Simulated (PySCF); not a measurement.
H$_{5}$AlFN (SMILES N.[F][AlH2]), singlet, at a GFN2-xTB geometry (such geometries of metal compounds can be far from the true shape); B3LYP/6-31G, TDDFT in PySCF.

The PySCF input:
```python
from pyscf import gto, scf, dft, tdscf

mol = gto.Mole()
mol.atom = '''
    Al   -0.412998   -0.168219    0.558134
    H     0.301967   -0.972205    1.666096
    H    -1.879210   -0.492005    0.196836
    F     0.079641    1.402559    0.340171
    N     0.568849   -0.870646   -1.129035
    H     0.215895   -0.358503   -1.935538
    H     0.472407   -1.864707   -1.310752
    H     1.559207   -0.654242   -1.030672
'''
mol.basis = '6-31g'
mol.charge = 0
mol.spin = 0
mol.verbose = 4
mol.build()

mf = dft.RKS(mol)
mf.xc = 'b3lyp'
mf.kernel()
td = mf.TDDFT()
td.nstates = 5
td.kernel()
td.analyze()
```

It wrote (shortened):

```
PySCF version 2.14.0

[INPUT] verbose = 4
[INPUT] num. atoms = 8
[INPUT] num. electrons = 34
[INPUT] charge = 0
[INPUT] spin (= nelec alpha-beta = 2S) = 0
[INPUT] symmetry False subgroup None
[INPUT] Mole.unit = angstrom
[INPUT] Symbol           X                Y                Z      unit          X                Y                Z       unit  Magmom
[INPUT]  1 Al    -0.412998000000  -0.168219000000   0.558134000000 AA   -0.780453109993  -0.317887838948   1.054720400808 Bohr   0.0
[INPUT]  2 H      0.301967000000  -0.972205000000   1.666096000000 AA    0.570634928657  -1.837201186933   3.148465137233 Bohr   0.0
[INPUT]  3 H     -1.879210000000  -0.492005000000   0.196836000000 AA   -3.551192230544  -0.929754701917   0.371966131455 Bohr   0.0
[INPUT]  4 F      0.079641000000   1.402559000000   0.340171000000 AA    0.150499678286   2.650452383544   0.642830025519 Bohr   0.0
[INPUT]  5 N      0.568849000000  -0.870646000000  -1.129035000000 AA    1.074968816233  -1.645282491448  -2.133566935048 Bohr   0.0
[INPUT]  6 H      0.215895000000  -0.358503000000  -1.935538000000 AA    0.407982421663  -0.677472484835  -3.657636723688 Bohr   0.0
[INPUT]  7 H      0.472407000000  -1.864707000000  -1.310752000000 AA    0.892719849327  -3.523785532559  -2.476962297226 Bohr   0.0
[INPUT]  8 H      1.559207000000  -0.654242000000  -1.030672000000 AA    2.946474201505  -1.236338199188  -1.947687804258 Bohr   0.0

nuclear repulsion = 113.226841851346
number of shells = 27
number of NR pGTOs = 110
number of NR cGTOs = 41
basis = 6-31g
ecp = {}

******** <class 'pyscf.dft.rks.RKS'> ********
method = RKS
initial guess = minao
damping factor = 0
level_shift factor = 0
DIIS = <class 'pyscf.scf.diis.CDIIS'>
diis_start_cycle = 1
diis_space = 8
diis_damp = 0
SCF conv_tol = 1e-09
SCF conv_tol_grad = None
SCF max_cycles = 50
direct_scf = True
direct_scf_tol = 1e-13
XC library pyscf.dft.libxc version 7.1.2
    S. Lehtola, C. Steigemann, M. J. T. Oliveira, and M. A. L. Marques,  SoftwareX 7, 1–5 (2018)
XC functionals = b3lyp
    P. J. Stephens, F. J. Devlin, C. F. Chabalowski, and M. J. Frisch,  J. Phys. Chem. 98, 11623 (1994)
radial grids:
    Treutler-Ahlrichs [JCP 102, 346 (1995); DOI:10.1063/1.469408] (M4) radial grids

becke partition: Becke, JCP 88, 2547 (1988); DOI:10.1063/1.454033
pruning grids: <function nwchem_prune>
grids dens level: 3
symmetrized grids: False
atomic radii adjust function: <function treutler_atomic_radii_adjust>
small_rho_cutoff = 0
Set gradient conv threshold to 3.16228e-05
Initial guess from minao.
tot grids = 96384
init E= -399.98647053327
  HOMO = -0.32448363832658  LUMO = -0.0281337567226176  gap/eV = 8.06409
cycle= 1 E= -399.981609755157  delta_E= 0.00486  |g|= 0.71  |ddm|= 2.13
  HOMO = -0.145675966623867  LUMO = 0.0107570939534671  gap/eV = 4.25676
cycle= 2 E= -399.795876239619  delta_E= 0.186  |g|= 1.28  |ddm|= 1.64
  HOMO = -0.256090000625134  LUMO = -0.00135330174227177  gap/eV = 6.93174
cycle= 3 E= -400.072105688399  delta_E= -0.276  |g|= 0.0822  |ddm|= 1.14
  HOMO = -0.267256064525154  LUMO = -0.00293482141580093  gap/eV = 7.19255
cycle= 4 E= -400.07317248619  delta_E= -0.00107  |g|= 0.0515  |ddm|= 0.105
  HOMO = -0.268679821673404  LUMO = -3.17965074758675e-06  gap/eV = 7.31106
cycle= 5 E= -400.073718552094  delta_E= -0.000546  |g|= 0.00529  |ddm|= 0.036
  HOMO = -0.2674551918362  LUMO = -0.000119493241823365  gap/eV = 7.27457
cycle= 6 E= -400.073726751389  delta_E= -8.2e-06  |g|= 0.000539  |ddm|= 0.00654
  HOMO = -0.267421724621945  LUMO = -9.873382315706e-05  gap/eV = 7.27423
cycle= 7 E= -400.073726823328  delta_E= -7.19e-08  |g|= 5.94e-05  |ddm|= 0.000797
  HOMO = -0.267443006902778  LUMO = -0.000102710209458401  gap/eV = 7.27470
cycle= 8 E= -400.073726825025  delta_E= -1.7e-09  |g|= 1.12e-05  |ddm|= 0.000145
  HOMO = -0.267441544744528  LUMO = -0.000102055849209082  gap/eV = 7.27468
cycle= 9 E= -400.07372682505  delta_E= -2.46e-11  |g|= 1.18e-06  |ddm|= 1.1e-05
  HOMO = -0.267441510867729  LUMO = -0.000102127036522459  gap/eV = 7.27468
Extra cycle  E= -400.07372682505  delta_E= 2.27e-13  |g|= 1.88e-06  |ddm|= 2.72e-06
converged SCF energy = -400.07372682505

******** <class 'pyscf.tdscf.rks.TDDFT'> for <class 'pyscf.dft.rks.RKS'> ********
nstates = 5 singlet
deg_eia_thresh = 1.000e-03
wfnsym = None
conv_tol = 1e-05
eigh lindep = 1e-12
eigh level_shift = 0
eigh max_cycle = 100

Excitation energies (eV)
[6.31935585 7.37428686 7.80171862 8.4705447  8.48943799]

** Singlet excitation energies and oscillator strengths **
Excited State   1:      6.31936 eV    196.20 nm  f=0.0003
      17 -> 18       -0.70429
Excited State   2:      7.37429 eV    168.13 nm  f=0.0020
      17 -> 19        0.70105
Excited State   3:      7.80172 eV    158.92 nm  f=0.1538
      16 -> 18       -0.69950
Excited State   4:      8.47054 eV    146.37 nm  f=0.0027
      14 -> 18        0.40258
      17 -> 20        0.57124
Excited State   5:      8.48944 eV    146.05 nm  f=0.0046
      15 -> 18       -0.65698
      16 -> 19        0.24148

** Transition electric dipole moments (AU) **
state          X           Y           Z        Dip. S.      Osc.
  1        -0.0332      0.0073     -0.0224      0.0017      0.0003
  2         0.0861     -0.0190      0.0580      0.0111      0.0020
  3        -0.3931      0.3839      0.7091      0.8047      0.1538
  4         0.0931     -0.0205      0.0627      0.0130      0.0027
  5         0.0305     -0.1186     -0.0840      0.0221      0.0046

** Transition velocity dipole moments (imaginary part, AU) **
state          X           Y           Z        Dip. S.      Osc.
  1        -0.0201      0.0044     -0.0136      0.0006      0.0017
  2         0.0733     -0.0161      0.0494      0.0081      0.0199
  3        -0.1222      0.0825      0.2083      0.0651      0.1515
  4         0.0149     -0.0033      0.0100      0.0003      0.0007
  5        -0.0267     -0.0667      0.0178      0.0055      0.0117

** Transition magnetic dipole moments (imaginary part, AU) **
state          X           Y           Z
  1         0.2996      0.8519     -0.1663
  2        -0.6500     -0.0607      0.9452
  3         0.4094     -0.0901      0.2758
  4         0.1050     -0.4520     -0.3036
  5        -0.7211      0.1588     -0.4857
```
